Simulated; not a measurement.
All-electron atom: Mc I in [Rn] 5f14 6d10 7s2 7p3 (a chosen configuration; the ground configuration is not known).

Calculated with a radial shooting solver on a logarithmic mesh with Libxc functionals: non-relativistic Kohn-Sham, PBE, spin-polarised, spherical densities, point nucleus; open shells are filled with parallel spins first (spin-orbit coupling, left out, can overturn this in heavy ions); relativity is left out, which matters for an element this heavy.

Energy parts (Ry):
total: -87179.0499
kinetic: 87165.2780
electron-nucleus: -206447.9909
Hartree: 33355.3448
exchange-correlation: -1251.6817

Orbitals (lengths in bohr, moments of r in powers of bohr; r(max) is where P^2 peaks):
orbital,occ.,eigenvalue (Ry),r(max)
1s up,1,-11735.44,0.008725
1s down,1,-11735.44,0.008725
2s up,1,-2130.911,0.04693
2s down,1,-2130.911,0.04693
2p up,3,-2076.562,0.03622
2p down,3,-2076.561,0.03622
3s up,1,-580.1070,0.1251
3s down,1,-580.1063,0.1251
3p up,3,-552.1910,0.1167
3p down,3,-552.1901,0.1167
3d up,5,-499.9833,0.09016
3d down,5,-499.9824,0.09016
4s up,1,-166.8592,0.2654
4s down,1,-166.8580,0.2654
4p up,3,-152.9834,0.2606
4p down,3,-152.9821,0.2606
4d up,5,-126.8654,0.2465
4d down,5,-126.8642,0.2465
4f up,7,-89.99834,0.2011
4f down,7,-89.99720,0.2011
5s up,1,-42.52390,0.5157
5s down,1,-42.52165,0.5157
5p up,3,-36.34612,0.5224
5p down,3,-36.34374,0.5224
5d up,5,-25.05889,0.5359
5d down,5,-25.05618,0.5359
5f up,7,-10.41669,0.5613
5f down,7,-10.41312,0.5613
6s up,1,-7.70871,1.021
6s down,1,-7.70197,1.021
6p up,3,-5.55443,1.076
6p down,3,-5.54706,1.076
6d up,5,-2.07185,1.236
6d down,5,-2.05432,1.236
7s up,1,-0.78578,2.394
7s down,1,-0.67483,2.351
7p up,3,-0.37412,2.824
7p down,0,-0.25675,2.795

The highest occupied level is 7p up at -5.090 eV. The density falls to 0.001 e/bohr^3 at r = 5.08 bohr. Virial ratio -V/T = 2.00016. The spin density at the nucleus is -1.958 e/bohr^3 (1s -0.079, 2s 0.012, 3s 0.022, 4s 0.004, 5s 0.008, 6s 0.044, 7s -1.970). Spin moment in Bohr magnetons: 3.

Timing: the run behind this needed 0.41 s of wall time on one thread (processor not recorded).
